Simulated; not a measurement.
## Two structures, one formula

The two ends of one reaction step of CH11F2NO2Si2, closed shell (PBE0-D4/def2-TZVP).

A:

Si1  (0.150, 1.970, 1.255)
O2  (0.097, -1.563, -0.330)
Si3  (0.466, -3.138, -0.614)
F4  (0.836, 2.076, 2.688)
F5  (-0.590, 3.366, 1.064)
C6  (1.435, 1.697, -0.027)
H7  (-1.700, 0.532, -0.642)
N8  (-1.067, 0.770, 1.194)
H9  (-0.508, -1.103, -0.948)
O10  (-1.742, 0.033, -1.483)
H11  (1.433, -3.538, 0.437)
H12  (-0.734, -4.016, -0.536)
H13  (1.087, -3.323, -1.955)
H14  (1.023, 1.843, -1.027)
H15  (2.269, 2.389, 0.109)
H16  (1.814, 0.674, 0.032)
H17  (-1.845, 0.844, 1.834)
H18  (-0.735, -0.189, 1.142)
H19  (-1.688, 0.675, -2.193)
(Å)

B:

```
19
angstrom
Si 0.6388 0.4326 0.8028
O 0.0035 -0.9941 0.2074
Si 0.7497 -2.4756 0.2006
F 2.1449 -0.1877 1.0419
F 0.4014 0.7616 2.3647
C 1.0941 1.8029 -0.3734
H -1.7498 0.9594 -0.2548
N -1.3531 1.1001 0.6762
H -1.2514 -0.7956 -1.2422
O -1.9496 -0.3236 -1.7237
H 1.1086 -2.9120 1.5698
H -0.2615 -3.4099 -0.3629
H 1.9419 -2.4841 -0.6810
H 0.4433 1.8128 -1.2511
H 0.9960 2.7755 0.1183
H 2.1274 1.7013 -0.7050
H -1.4315 2.0769 0.9346
H -1.9099 0.5654 1.3341
H -1.7426 -0.4060 -2.6561
```

Computed with an electronic-structure code (basis: def2-TZVPP); correlated methods freeze the cores. B3LYP uses VWN-RPA correlation.

(1) Which structure is lower at CCSD(T), and by how much? (To be estimated.)

No T1 diagnostic of these runs exceeds 0.011.

Results:

(1) The calculation gives: B, by 45.1 kJ/mol (electronic energy, against the other). By their contacts, A is a complex of CH₅F₂NSi ([CH3][Si]([NH2])([F])[F]) + SiH₄O ([OH][SiH3]) + H₂O and B is a complex of CH₉F₂NOSi₂ ([CH3][Si]([NH3])([F])([F])[O][SiH3]) + H₂O.

All methods give the same order:

```json
{"method": "SPW92", "E(B) − E(A) (kJ/mol)": "-51.5"}
{"method": "PBE-D4", "E(B) − E(A) (kJ/mol)": "-34.7"}
{"method": "BLYP-D4", "E(B) − E(A) (kJ/mol)": "-29.9"}
{"method": "r2SCAN-D4", "E(B) − E(A) (kJ/mol)": "-45.7"}
{"method": "B97M-V", "E(B) − E(A) (kJ/mol)": "-44.5"}
{"method": "PBE0-D4", "E(B) − E(A) (kJ/mol)": "-39.8"}
{"method": "B3LYP-D4", "E(B) − E(A) (kJ/mol)": "-34.4"}
{"method": "r2SCAN0-D4", "E(B) − E(A) (kJ/mol)": "-47.0"}
{"method": "BHLYP-D4", "E(B) − E(A) (kJ/mol)": "-41.6"}
{"method": "CAM-B3LYP-D4", "E(B) − E(A) (kJ/mol)": "-38.0"}
{"method": "wB97X-V", "E(B) − E(A) (kJ/mol)": "-44.1"}
{"method": "wB97M-V", "E(B) − E(A) (kJ/mol)": "-46.2"}
{"method": "B2PLYP", "E(B) − E(A) (kJ/mol)": "-33.0"}
{"method": "PBE-QIDH", "E(B) − E(A) (kJ/mol)": "-43.9"}
{"method": "RPA on PBE", "E(B) − E(A) (kJ/mol)": "-45.9"}
{"method": "HF", "E(B) − E(A) (kJ/mol)": "-24.0"}
{"method": "MP2", "E(B) − E(A) (kJ/mol)": "-44.2"}
{"method": "CCSD", "E(B) − E(A) (kJ/mol)": "-42.8"}
{"method": "CCSD(T)", "E(B) − E(A) (kJ/mol)": "-45.1"}
```

Labels in which every atom is bracketed show which atoms are joined, not bond orders.

For scale, one of the runs: CCSD(T)/def2-TZVPP, 424 basis functions, launched by `dft run in.yaml --threads 4 --pin off --events-out ev --progress --plain --max-ram 46080MiB --backend cuda --devices 0, --max-vram 37GiB`. Time: 19 s of wall clock on 4 CPU threads of an AMD EPYC 7R13 and a share of one NVIDIA H100; the host was shared. Peak host memory: 1.1 GiB.
